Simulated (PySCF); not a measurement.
(CF3)3COH, C4HF9O.
Atom-mapped SMILES: `[OH:1][C:2]([C:3]([F:4])([F:5])[F:6])([C:7]([F:8])([F:9])[F:10])[C:11]([F:12])([F:13])[F:14]` (hydrogens: H15 on O1)

Torsions of this conformer, `[OH:1][C:2]([C:3]([F:4])([F:5])[F:6])([C:7]([F:8])([F:9])[F:10])[C:11]([F:12])([F:13])[F:14]`: O1–C2–C3–F4 -167°, O1–C2–C7–F8 -162°, O1–C2–C11–F12 -166°, H–O1–C2–C3 -68°.

The closed-shell ground state was solved at several levels (PySCF, density fitting, gas phase, non-relativistic). Geometry: PBE0-D3(BJ)/def2-SVP, one conformer, isolated molecule.

| level | basis functions | total energy (Eh) | HOMO (eV) | LUMO (eV) | gap (eV) | dipole (D) |
| --- | --- | --- | --- | --- | --- | --- |
| B3LYP/pcJ-1 | 388 | -1126.8410 | -9.64 | 0.34 | 9.98 | 1.56 |
| B3LYP/pcSseg-2 | 518 | -1127.3230 | -9.73 | -0.20 | 9.53 | 1.50 |
| PBE0/pcSseg-1 | 243 | -1125.6782 | -9.92 | 0.66 | 10.58 | 1.53 |

Problem. What might wB97X-D/def2-SVPD (318 basis functions) give for the same quantities?

Solution. Total energy -1125.7379 Eh, HOMO -12.00 eV, LUMO 1.74 eV, gap 13.74 eV, dipole 1.51 D.

Problem. Over all these levels, which gives the widest orbital gap and which the narrowest?

Solution. wB97X-D/def2-SVPD (range-separated hybrid) has the widest, 13.74 eV, and B3LYP/pcSseg-2 (global hybrid, 20 % exact exchange) the narrowest, 9.53 eV. Functional and basis both differ between the two, so the spread mixes both effects.

Problem. How far do the dipole and the HOMO energy spread over the levels?

Solution. The dipole runs from 1.50 to 1.56 D (mean 1.53 D) and the HOMO from -12.00 to -9.64 eV.

The pairwise dispersion term of wB97X-D wasn't added to the energies; at a given geometry it leaves orbitals and properties as they are.

Wall-clock times with 15 atoms in the input: PBE0/pcSseg-1 NMR shielding, 28 s; TDDFT wB97X-D/def2-SVPD, 76 s; B3LYP/pcSseg-2 NMR shielding, 79 s; B3LYP/pcJ-1 indirect spin-spin coupling, 2.1 min. They ran on 2 threads of Intel Xeon 6975P-C. The times give a sense of scale, and aren't a controlled comparison. The hosts were shared, so the times are rough.
